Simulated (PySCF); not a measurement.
The aim was a calculation of H₅AlAsF, singlet, geometry from GFN2-xTB (such geometries of metal compounds can be far from the true shape) with PySCF with CASSCF(6,7)/6-31G.

The PySCF input:
```python
from pyscf import gto, scf, mcscf
import numpy

mol = gto.Mole()
mol.atom = '''
    Al   -0.63461680    0.35305408    1.39227865
    H     0.32736842   -0.61288172    2.13453058
    H    -2.13096013    0.01255568    1.26450329
    F    -0.14279353    1.92450181    1.27803235
    As    0.26044589   -0.55073326   -0.89851403
    H     1.66900819   -0.33905118   -0.45636526
    H     0.71074516   -0.79555618   -2.31572749
    H     0.36428399   -2.00108840   -0.57789160
'''
mol.basis = '6-31g'
mol.verbose = 4
mol.build()

mf = scf.RHF(mol)
mf.kernel()
mc = mcscf.CASSCF(mf, 7, 6)
mc.fix_spin_(ss=0.0)
mc.max_cycle_macro = 1
mc.kernel()
occ = numpy.linalg.eigvalsh(mc.fcisolver.make_rdm1(mc.ci, mc.ncas, mc.nelecas))[::-1]
ss = mc.fcisolver.spin_square(mc.ci, mc.ncas, mc.nelecas)[0]
print('natural occupations', occ.round(4), ' <S^2>', round(ss, 4))
```

What the program printed (banner, timings and long lists left out):

```
max_cycle_macro = 1
max_cycle_micro = 4
conv_tol = 1e-07
conv_tol_grad = None
orbital rotation max_stepsize = 0.02
orbital rotation threshold for CI restart = 0.01
augmented hessian ah_max_cycle = 30
augmented hessian ah_conv_tol = 1e-12
augmented hessian ah_linear dependence = 1e-14
augmented hessian ah_level shift = 1e-08
augmented hessian ah_start_tol = 2.5
augmented hessian ah_start_cycle = 3
augmented hessian ah_grad_trust_region = 3
kf_trust_region = 3
kf_interval = 4
ci_response_space = 4
ci_grad_trust_region = 3
with_dep4 0
natorb = False
canonicalization = True
sorting_mo_energy = False
ao2mo_level = 2
internal_rotation = False
******** <class 'pyscf.fci.addons.SpinPenaltyFCISolver'> ********
max. cycles = 50
conv_tol = 1e-08
davidson only = True
linear dependence = 1e-12
level shift = 0.001
max iter space = 12
nroots = 1
pspace_size = 400
spin = None
CASCI E = -2578.06041760339  S^2 = 0.0000000
Set conv_tol_grad to 0.000316228
macro iter   1 ( 21 JK    4 micro), CASSCF E = -2578.06589167799  dE = -5.47407459e-03  S^2 = 0.0000000
               |grad[o]|=0.00798  |grad[c]|=0.0167  |ddm|=0.055  |maxRot[o]|= 0.28
1-step CASSCF not converged,   1 macro ( 21 JK   4 micro) steps
CASSCF canonicalization
Density matrix diagonal elements [1.98847633e+00 1.98702370e+00 1.99795961e+00 1.20430835e-02
 5.25335236e-03 8.49408953e-03 7.49835948e-04]
CASSCF energy = -2578.06589167799
CASCI E = -2578.06589167799  E(CI) = -6.38063186084992  S^2 = 0.0000000
natural occupations [1.9996e+00 1.9915e+00 1.9824e+00 1.7900e-02 8.1000e-03 4.0000e-04
 2.0000e-04]  <S^2> 0.0
```

Question: Why isn't this the intended calculation, and what should change?

Answer: max_cycle_macro is too small. The run doesn't converge: `1-step CASSCF not converged,   1 macro ( 21 JK   4 micro) steps`. Mend: leave the default.
```diff
 mc.fix_spin_(ss=0.0)
-mc.max_cycle_macro = 1
 mc.kernel()
```
The mended run converges to -2578.10150 Eh.
